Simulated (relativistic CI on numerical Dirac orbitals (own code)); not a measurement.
Level scheme of Fm XXXIII

Method of calculation: Dirac-Coulomb-Breit CI, KLI orbitals optimised for each configuration, QED by a radiative potential, unscaled Slater integrals (own radial code, finite nucleus).

Configuration list (outside the closed core [Kr] 4d10 4f14): 5s²5p⁶, 5s²5p⁵5d, 5s5p⁶5d, 5s²5p⁵5f, 5s²5p⁵5g, 5s5p⁶5f, 5s²5p⁵6s, 5s5p⁶5g, 5p⁶5d², 5p⁵5d³, 5p⁵5d²5f, 5p⁵5d²5g, 5p⁵5d²6s. Double excitations out of closed p, d and f shells are left out; levels of such configurations are missing from the list, as are those of other unlisted configurations, and high levels can miss mixing partners.

| No. | Configuration | Term | J | E (Ry) | % | Next component (%) | Landé g |
| --- | --- | --- | --- | --- | --- | --- | --- |
| 1 | 5s²5p⁶ | ¹S | 0 | 0.0000 | 100 |  |  |
| 2 | 5s²5p⁵5d | ³P° | 0 | 8.9522 | 100 |  |  |
| 3 | 5s²5p⁵5d | ³P° | 1 | 9.2274 | 70 | 29 ³D° | 1.205 |
| 4 | 5s²5p⁵5d | ³F° | 3 | 9.3628 | 56 | 36 ¹F° | 1.070 |
| 5 | 5s²5p⁵5d | ³D° | 2 | 9.4344 | 54 | 19 ³F° | 1.078 |
| 6 | 5s²5p⁵5d | ³F° | 4 | 10.6584 | 100 |  | 1.247 |
| 7 | 5s²5p⁵5d | ¹D° | 2 | 10.7986 | 48 | 42 ³P° | 1.201 |
| 8 | 5s²5p⁵5d | ³D° | 3 | 11.0841 | 69 | 29 ¹F° | 1.229 |
| 9 | 5s²5p⁵5d | ¹P° | 1 | 12.0679 | 52 | 30 ³D° | 0.937 |
| 10 | 5s²5p⁵5d | ³F° | 2 | 17.8949 | 73 | 22 ¹D° | 0.767 |
| 11 | 5s²5p⁵5d | ¹P° | 1 | 18.9155 | 48 | 41 ³D° | 0.849 |
| 12 | 5s²5p⁵5d | ³P° | 2 | 19.4432 | 45 | 38 ³D° | 1.276 |
| 13 | 5s²5p⁵5d | ³F° | 3 | 19.5610 | 42 | 35 ¹F° | 1.109 |
| 14 | 5s²5p⁵5f | ³D | 1 | 22.3381 | 90 | 10 5s5p⁶5d ³D | 0.497 |
| 15 | 5s²5p⁵5f | ³D | 2 | 22.6491 | 69 | 24 ³F | 1.043 |
| 16 | 5s²5p⁵5f | ³G | 4 | 22.8692 | 57 | 38 ¹G | 1.038 |
| 17 | 5s²5p⁵5f | ³F | 3 | 22.9923 | 59 | 18 ³G | 1.057 |
| 18 | 5s²5p⁵5f | ³G | 5 | 23.0976 | 100 |  | 1.198 |
| 19 | 5s²5p⁵5f | ¹F | 3 | 23.2002 | 56 | 31 ³D | 1.088 |
| 20 | 5s²5p⁵5f | ³F | 4 | 23.4547 | 69 | 28 ¹G | 1.171 |
| 21 | 5s²5p⁵5f | ¹D | 2 | 23.6567 | 61 | 32 ³F | 0.905 |
| 22 | 5s5p⁶5d | ³D | 1 | 25.0563 | 90 | 10 5s²5p⁵5f ³D | 0.496 |
| 23 | 5s5p⁶5d | ³D | 2 | 25.1203 | 64 | 28 ¹D | 1.108 |
| 24 | 5s²5p⁵6s | ³P° | 2 | 25.6165 | 100 |  | 1.498 |
| 25 | 5s²5p⁵6s | ¹P° | 1 | 25.7395 | 66 | 34 ³P° | 1.167 |
| 26 | 5s5p⁶5d | ³D | 3 | 26.3289 | 96 | 2 5s²5p⁵5f ³F | 1.319 |
| 27 | 5s5p⁶5d | ¹D | 2 | 26.7070 | 71 | 27 ³D | 1.044 |
| 28 | 5s²5p⁵5f | ³G | 3 | 31.5059 | 72 | 19 ¹F | 0.824 |
| 29 | 5s²5p⁵5f | ³F | 2 | 31.8679 | 43 | 36 ¹D | 0.886 |
| 30 | 5s²5p⁵5f | ³D | 3 | 31.9599 | 52 | 30 ³F | 1.199 |
| 31 | 5s²5p⁵5f | ³G | 4 | 31.9634 | 40 | 34 ¹G | 1.083 |
| 32 | 5s²5p⁵5g | ³F° | 2 | 34.0157 | 98 | 2 5s5p⁶5f ³F° | 0.665 |
| 33 | 5s²5p⁵5g | ³F° | 3 | 34.1733 | 76 | 14 ³G° | 1.029 |
| 34 | 5s²5p⁵5g | ³H° | 6 | 34.2420 | 100 |  | 1.165 |
| 35 | 5s²5p⁵5g | ³H° | 5 | 34.3057 | 56 | 40 ¹H° | 1.023 |
| 36 | 5s²5p⁵6s | ³P° | 0 | 34.3390 | 100 |  |  |
| 37 | 5s²5p⁵5g | ³F° | 4 | 34.3808 | 44 | 33 ³G° | 1.128 |
| 38 | 5s²5p⁵6s | ³P° | 1 | 34.3911 | 66 | 34 ¹P° | 1.327 |
| 39 | 5s²5p⁵5g | ¹G° | 4 | 34.5042 | 43 | 29 ³G° | 0.956 |
| 40 | 5s²5p⁵5g | ³G° | 5 | 34.5689 | 69 | 26 ¹H° | 1.137 |
| 41 | 5s²5p⁵5g | ¹F° | 3 | 34.6190 | 57 | 43 ³G° | 0.891 |
| 42 | 5s5p⁶5f | ³F° | 3 | 38.5247 | 76 | 22 ¹F° | 1.058 |
| 43 | 5s5p⁶5f | ³F° | 2 | 38.5314 | 98 | 2 5s²5p⁵5g ³F° | 0.664 |
| 44 | 5s5p⁶5f | ³F° | 4 | 38.7669 | 97 | 1 5s²5p⁵5g ³G° | 1.242 |
| 45 | 5s5p⁶5f | ¹F° | 3 | 39.0294 | 78 | 22 ³F° | 1.016 |
| 46 | 5s²5p⁵5g | ³H° | 4 | 42.9993 | 71 | 17 ¹G° | 0.860 |
| 47 | 5s²5p⁵5g | ³H° | 5 | 43.0943 | 38 | 33 ¹H° | 1.067 |
| 48 | 5s²5p⁵5g | ³F° | 4 | 43.1019 | 55 | 25 ³G° | 1.154 |
| 49 | 5s²5p⁵5g | ³G° | 3 | 43.2105 | 42 | 34 ¹F° | 0.913 |
| 50 | 5p⁶5d² | ³F | 2 | 49.8939 | 73 | 23 ¹D | 0.766 |
| 51 | 5s5p⁶5g | ³G | 3 | 49.8997 | 100 |  | 0.748 |
| 52 | 5s5p⁶5g | ³G | 4 | 49.9070 | 97 | 3 ¹G | 1.047 |
| 53 | 5s5p⁶5g | ³G | 5 | 49.9232 | 100 |  | 1.198 |
| 54 | 5s5p⁶5g | ¹G | 4 | 50.0128 | 92 | 5 5p⁶5d² ¹G | 1.000 |
| 55 | 5p⁶5d² | ³P | 0 | 50.3708 | 71 | 29 ¹S |  |
| 56 | 5p⁶5d² | ³F | 3 | 51.3213 | 99 | 1 5p⁵5d²5f ³F | 1.080 |
| 57 | 5p⁶5d² | ³P | 2 | 51.5431 | 50 | 29 ¹D | 1.180 |
| 58 | 5p⁶5d² | ³P | 1 | 51.6134 | 99 | 1 5p⁵5d²5f ³P | 1.498 |
| 59 | 5p⁶5d² | ¹G | 4 | 51.6827 | 63 | 32 ³F | 1.077 |
| 60 | 5p⁶5d² | ³F | 4 | 52.9455 | 67 | 32 ¹G | 1.166 |
| 61 | 5p⁶5d² | ¹D | 2 | 53.1047 | 47 | 46 ³P | 1.212 |
| 62 | 5p⁶5d² | ¹S | 0 | 53.6514 | 71 | 29 ³P |  |
| 63 | 5p⁵5d³ | ³D° | 2 | 58.9161 | 27 | 21 ⁵F° | 1.109 |
| 64 | 5p⁵5d³ | ⁵D° | 1 | 59.0141 | 30 | 20 ³P° | 1.011 |
| 65 | 5p⁵5d³ | ⁵D° | 0 | 59.0892 | 53 | 42 ³P° |  |
| 66 | 5p⁵5d³ | ³F° | 3 | 59.1970 | 25 | 17 ³G° | 1.070 |
| 67 | 5p⁵5d³ | ⁵F° | 3 | 60.1306 | 37 | 27 ⁵D° | 1.298 |
| 68 | 5p⁵5d³ | ⁵S° | 2 | 60.2626 | 32 | 21 ³P° | 1.596 |
| 69 | 5p⁵5d³ | ⁵G° | 4 | 60.2748 | 30 | 26 ⁵F° | 1.205 |
| 70 | 5p⁵5d³ | ³F° | 2 | 60.3763 | 38 | 38 ⁵D° | 1.066 |

Energies count from the lowest computed level; ° marks odd parity.

The mean weight of the leading LS term, summed over parents, in these 70 levels is 67 %, and that of the leading jj configuration (from the same eigenvectors) 94 %, so jj coupling describes them better and the LS labels are nominal.

At this charge energies of transitions that change n are usually good to better than 1 %, and those within a shell (Δn = 0) to a few per cent.

LS names give the leading component of a level, which can be under half, so a name can repeat, a term be missing and a line seem to break the LS rules.

Timing: the run behind this took 2.2 s of wall time on one thread of Arm Neoverse N1. The host was shared with other jobs.
